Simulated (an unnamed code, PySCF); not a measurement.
Species: CHO₃, net charge 0, doublet state. It need not be the lowest isomer of its formula. 
Coordinates optimised at B3LYP-D3(BJ)/def2-TZVP (unnamed code):
```xyz
5

O     -1.0840    -0.6888    -0.1439
C     -0.0537     0.0100     0.0045
O     -0.2440     1.1966     0.3229
O      1.1404    -0.5328    -0.1791
H      1.8229     0.1396    -0.0258
```
Charge 0, spin multiplicity 2.

Total electronic energies in hartree. Valence correlation only, unless marked. Open shells are spin-unrestricted. No spin-orbit coupling. Non-relativistic.  The program attaches cautions to a run behind CCSD/cc-pVTZ: other roots. The program attaches cautions to a run behind CCSD(T)/cc-pVTZ: other roots.

The Hartree-Fock reference is unstable (checked in the largest basis), which strains HF and MP2. 

| level | program | energy (Eh) |
|---|---|---|
| BLYP-D3(BJ)/def2-TZVPD | unnamed code + dftd3 | ___ |
| B3LYP/def2-TZVPD | unnamed code | -264.45061 |
| PW6B95/def2-TZVPD | PySCF | -264.74331 |
| HSE06-D4/def2-TZVPD | unnamed code + dftd4 | -264.16001 |
| CAM-B3LYP/def2-TZVPD | unnamed code | ___ |
| CCSD/6-31G | unnamed code | ___ |
| CCSD/cc-pVTZ | unnamed code | -263.93094 |
| CCSD(T)/cc-pVTZ | unnamed code | -263.96951 |

Question: Some entries are withheld; supply them.

Answer: 
- BLYP-D3(BJ)/def2-TZVPD, energy (Eh): -264.43202
- CAM-B3LYP/def2-TZVPD, energy (Eh): -264.35922
- CCSD/6-31G, energy (Eh): -263.29954
